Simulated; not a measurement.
The uranium ion U21+, configuration [Xe] 4f14 5d3.

Calculated with a radial shooting solver on a logarithmic mesh with Libxc functionals: Dirac Kohn-Sham, exchange-only PBE, spin-unpolarised, spherical densities, finite nucleus; open shells fill j = l - 1/2 first; Fermi nuclear charge, rms radius 5.8571 fm.

Energy parts (Ry):
| part | energy |
|---|---|
| total | -55808.7446 |
| kinetic | 68317.9496 |
| electron-nucleus | -141528.5136 |
| Hartree | 18313.0058 |
| exchange | -911.1865 |

Orbitals (lengths in bohr, moments of r in powers of bohr; r(max) is where P^2 peaks):
orbital  occ.  eigenvalue (Ry)      <r>      <r^2>    r(max)
1s1/2       2        -8534.727  0.01366  0.0002621  0.008131
2s1/2       2        -1622.325  0.05655   0.003860   0.04857
2p1/2       2        -1567.324  0.04576   0.002656   0.03464
2p3/2       4        -1286.013  0.05599   0.003820   0.04357
3s1/2       2        -434.8995   0.1472    0.02494    0.1370
3p1/2       2        -409.5405   0.1382    0.02238    0.1268
3p3/2       4        -344.6491   0.1565    0.02849    0.1445
3d3/2       4        -303.9110   0.1349    0.02137    0.1111
3d5/2       6        -290.7268   0.1404    0.02299    0.1158
4s1/2       2        -135.4719   0.3192     0.1151    0.3046
4p1/2       2        -123.9619   0.3172     0.1146    0.3003
4p3/2       4        -106.9132   0.3532     0.1416    0.3345
4d3/2       4        -88.41384   0.3492     0.1404    0.3220
4d5/2       6        -85.25678   0.3598     0.1489    0.3318
4f5/2       6        -60.95272   0.3467     0.1402    0.2814
4f7/2       8        -60.11861   0.3518     0.1442    0.2857
5s1/2       2        -54.08129   0.6430     0.4609    0.6229
5p1/2       2        -49.40307   0.6617     0.4896    0.6375
5p3/2       4        -44.78841   0.7231     0.5839    0.7004
5d3/2       3        -37.55593   0.7705     0.6670    0.7382
5d5/2       0        -36.75363   0.7878     0.6970    0.7563

The highest occupied level is 5d3/2 at -510.97 eV. For comparison, the ionisation energy in NIST's Atomic Spectra Database is 525 eV (theoretical). In exact Kohn-Sham theory the highest level is minus the ionisation energy; the functional's error, spin-orbit coupling or QED terms that a run lacks, the filling of open shells and the uncertainty of a tabulated value can all part the two.

Beside tabulated values, note that spin-unpolarised runs miss the spin-polarisation part of the exchange energy of open shells.

Cost: the run behind this took 0.15 s of wall time on one thread (processor not recorded).
